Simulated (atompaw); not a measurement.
Building the PAW (atompaw) potential for Pt (Z = 78) (PBEsol, scalar-relativistic).

atompaw 4.2.0.5 input, output lines left out:

```
Pt 78
GGA-PBESOL scalarrelativistic loggrid 2001 logderivrange -3 5 201
6 6 5 4 0 0
6 0 0.5
6 1 0.5
5 2 9
0 0 0
c
c
c
c
c
v
c
c
c
c
v
c
c
v
c
3
3.00 2.60 2.20 2.55
y
4.9
n
y
4.95
n
y
-0.1
n
y
0.4
y
2.9
n
custom polynom2 7 10 vanderbiltortho sinc
bessel
2.70
2.70
3.00
3.00
1.75
3.00
3.00
3.00
```

Results:

```json
{"Cutoffs needed": "30 Ry and 180 Ry (the cutoffs (Ry, on a coarse ladder) from which the occupation-weighted sum of valence levels, in a spherical-Bessel basis at the reference potential, stays within 10 and 1 mRy of its value at 400 Ry)", "Ghost test": "no extra level below or beside the all-electron valence levels (s, p, d, f tested) (spherical-Bessel basis up to 400 Ry, 20 bohr box)", "Lowest eigenvalue of the overlap operator": "0.13 (d channel)", "Overlap eigenvalues printed by atompaw (projector basis)": "0.0168, 0.196, 1.16, 2.89, 18.8, 103, 223, 1.4e+05", "Share of each valence orbital outside the PAW sphere": "6s 38 %, 6p 80 %, 5d 6 %"}
```

Generation and tests took about 10 s on one core of a shared server CPU.
